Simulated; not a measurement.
Molecule: C3H4Cl, net charge 0, doublet state. It need not be the lowest isomer of its formula. 
Coordinates optimised at B3LYP-D3(BJ)/def2-TZVP:
SMILES: C=[C]CCl
```xyz
8

C     -1.9715     0.0061    -0.6626
C     -0.7536    -0.0651    -1.1101
C      0.6418    -0.0785    -0.7570
Cl     0.8933     0.0583     1.0772
H     -2.8334    -0.0201    -1.3206
H     -2.1693     0.0961     0.4062
H      1.1843     0.7644    -1.1798
H      1.1319    -1.0076    -1.0404
```
Charge 0, spin multiplicity 2.

Basis-set convergence of Hartree-Fock and CCSD correlation energies (hartree) with the program. Valence correlation only, unless marked. Open shells are spin-unrestricted. No spin-orbit coupling. Non-relativistic.

The UHF reference is spin-contaminated (<S^2> 0.17 over the pure value in the largest basis). 

```csv
basis,functions,E(HF),"E(corr, CCSD)"
cc-pV(D+d)Z,85,-575.36350,-0.56031
cc-pV(T+d)Z,185,…,…
```

Complete the blanks.


- cc-pV(T+d)Z, E(HF): -575.41080
- cc-pV(T+d)Z, E(corr, CCSD): -0.69188
